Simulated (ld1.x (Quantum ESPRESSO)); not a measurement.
# PBEsol RRKJ dataset for erbium (Er), scalar-relativistic all-electron reference.

The input file (ld1.x (Quantum ESPRESSO) 7.5):

```
&input
   title='Er', zed=68., rel=1, dft='PBESOL', iswitch=3,
   config='[Xe] 4f12 5d0 6s1 6p0',
   nld=4, rlderiv=3.15, eminld=-6.0, emaxld=5.0, deld=0.02
 /
 &inputp
   pseudotype=2, tm=.false., rho0=0.02, lloc=1,
   nlcc=.false.,
   file_pseudopw='Er.UPF', file_wfcaegen='ae.wfc', file_wfcncgen='nc.wfc', file_beta='beta', file_chi='chi'
 /
4
5S  1  0   2.00   0.00  1.30  1.30  0.0
5D  3  2   0.00   0.00  2.90  2.90  0.0
4F  4  3  12.00   0.00  0.75  0.75  0.0
5P  2  1   6.00   0.00  1.35  1.35  0.0
 &test
   configts(1)='4f12 5s2 5p6 5d0 6s1 6p0'
 /
```

Command:

```bash
ld1.x < Er.in > Er.out
```

The program printed (shortened: banner, matrices, multipoles, cross overlaps and the repeated all-electron block are left out):

```
Program LD1 v.7.5
     --------------------------- All-electron run ----------------------------

     Er
     scalar relativistic calculation

     atomic number is 68.00
     dft =PBESOL   lsd =0 sic =0 latt =0  beta=0.20 tr2=1.0E-14
     Exchange-correlation= PBESOL
                           (   1   4  10   8   0   0   0)
     mesh =1267 r(mesh) = 100.03222 a.u. xmin = -7.00 dx = 0.01250
     1 Ry =  13.60569312 eV, c = 137.03599908

     n l     nl                  e(Ry)          e(Ha)          e(eV)
     1 0     1S 1( 2.00)     -4215.9534     -2107.9767    -57360.9684
     2 0     2S 1( 2.00)      -708.6857      -354.3428     -9642.1601
     2 1     2P 1( 6.00)      -626.8976      -313.4488     -8529.3758
     3 0     3S 1( 2.00)      -159.1448       -79.5724     -2165.2754
     3 1     3P 1( 6.00)      -134.2708       -67.1354     -1826.8479
     4 0     4S 1( 2.00)       -31.7584       -15.8792      -432.0947
     4 1     4P 1( 6.00)       -23.5784       -11.7892      -320.8001
     3 2     3D 1(10.00)      -103.1361       -51.5680     -1403.2376
     5 0     5S 1( 2.00)        -4.3051        -2.1526       -58.5744
     5 1     5P 1( 6.00)        -2.4307        -1.2153       -33.0708
     4 2     4D 1(10.00)       -12.6272        -6.3136      -171.8022
     4 3     4F 1(12.00)        -0.7184        -0.3592        -9.7748
     5 2     5D 1( 0.00)        -0.4910        -0.2455        -6.6798
     6 0     6S 1( 1.00)        -0.6648        -0.3324        -9.0454
     6 1     6P 1( 0.00)        -0.3996        -0.1998        -5.4372

     final scf error:  6.8E-15 reached in  35 iterations

     Etot =  -26163.893940 Ry,  -13081.946970 Ha, -355977.911852 eV

     Ekin =   28367.759905 Ry,   14183.879952 Ha,  385963.035848 eV
     Encl =  -64192.330208 Ry,  -32096.165104 Ha, -873381.145661 eV
     Eh   =   10207.248511 Ry,    5103.624256 Ha,  138876.690877 eV
     Exc  =    -546.572148 Ry,    -273.286074 Ha,   -7436.492916 eV

     normalization and overlap integrals

     s(1S/1S) =  1.000000  <r> =   0.0204  <r2> =    0.0006  r(max) =   0.0128
     s(2S/2S) =  1.000000  <r> =   0.0865  <r2> =    0.0088  r(max) =   0.0728
     s(2P/2P) =  1.000000  <r> =   0.0767  <r2> =    0.0072  r(max) =   0.0596
     s(3S/3S) =  1.000000  <r> =   0.2254  <r2> =    0.0581  r(max) =   0.2081
     s(3P/3P) =  1.000000  <r> =   0.2246  <r2> =    0.0585  r(max) =   0.2030
     s(4S/4S) =  1.000000  <r> =   0.5082  <r2> =    0.2917  r(max) =   0.4750
     s(4P/4P) =  1.000000  <r> =   0.5392  <r2> =    0.3309  r(max) =   0.4931
     s(3D/3D) =  1.000000  <r> =   0.2038  <r2> =    0.0488  r(max) =   0.1662
     s(5S/5S) =  1.000000  <r> =   1.2527  <r2> =    1.7692  r(max) =   1.1113
     s(5P/5P) =  1.000000  <r> =   1.4929  <r2> =    2.5424  r(max) =   1.2751
     s(4D/4D) =  1.000000  <r> =   0.5840  <r2> =    0.3961  r(max) =   0.5120
     s(4F/4F) =  1.000000  <r> =   0.8266  <r2> =    0.9468  r(max) =   0.5120
     s(5D/5D) =  1.000000  <r> =   2.7848  <r2> =    9.4447  r(max) =   1.9748
     s(6S/6S) =  1.000000  <r> =   3.6173  <r2> =   14.7464  r(max) =   3.1361
     s(6P/6P) =  1.000000  <r> =   4.7329  <r2> =   25.2716  r(max) =   4.1288

     ------------------------ End of All-electron run ------------------------

     --------------------- Generating NC pseudopotential ---------------------

      Generating local pot.: lloc=1, matching radius rcloc =   1.3500

      Wfc   5S  rcut= 1.291  Estimated cut-off energy=       28.59 Ry
      Using 4 Bessel functions for this wfc, rho(0) = 0.020
      This function has    0 nodes for 0 < r <    1.291

      Wfc   5D  rcut= 2.873  Estimated cut-off energy=       28.17 Ry
      This function has    0 nodes for 0 < r <    2.873

      Wfc   4F  rcut= 0.745  Estimated cut-off energy=      529.86 Ry
      This function has    0 nodes for 0 < r <    0.745

     ------------------- End of pseudopotential generation -------------------

     Computing logarithmic derivative in   3.15586
     Message from routine run_pseudo:
     Warning: convergence not achieved
     Computing logarithmic derivative in   3.15586
     Computing the partial wave expansion
     R is outside the sphere for l=    0 j= 0.00
       no projector for channel:   1
     R is outside the sphere for l=    2 j= 0.00
     R is outside the sphere for l=    3 j= 0.00

     ---------------------- Testing the pseudopotential ----------------------

     Er
     scalar relativistic calculation

     atomic number is 68.00   valence charge is 22.00
     dft =PBESOL   lsd =0 sic =0 latt =0  beta=0.20 tr2=1.0E-14
     mesh =1267 r(mesh) = 100.03222 xmin = -7.00 dx = 0.01250

     n l     nl             e AE (Ry)        e PS (Ry)    De AE-PS (Ry)
     4 3     4F   1(12.00)       -0.71843       -0.71843       -0.00000
     1 0     5S   1( 2.00)       -4.30514       -4.30516        0.00002
     2 1     5P   1( 6.00)       -2.43066       -2.43068        0.00002
     3 2     5D   1( 0.00)       -0.49095       -0.49095        0.00000
     2 0     6S   1( 1.00)       -0.66483       -0.67185        0.00702  !
     3 1     6P   1( 0.00)       -0.39962       -0.40030        0.00068

     eps = 1.5E-11  iter =201

     Etot =  -26163.893940 Ry,  -13081.946970 Ha, -355977.911852 eV
     Etotps =  -378.700084 Ry,    -189.350042 Ha,   -5152.477125 eV

     Ekin =     514.130900 Ry,     257.065450 Ha,    6995.107247 eV
     Encl =    -746.392364 Ry,    -373.196182 Ha,  -10155.185453 eV
     Ehrt =     357.286374 Ry,     178.643187 Ha,    4861.128764 eV
     Ecxc =     -35.654122 Ry,     -17.827061 Ha,    -485.099041 eV
     Epseu=    -468.070872 Ry,    -234.035436 Ha,   -6368.428642 eV

     ---------------------- End of pseudopotential test ----------------------
```

Generation and configuration tests took about 6.4 s on one core of a shared server CPU.
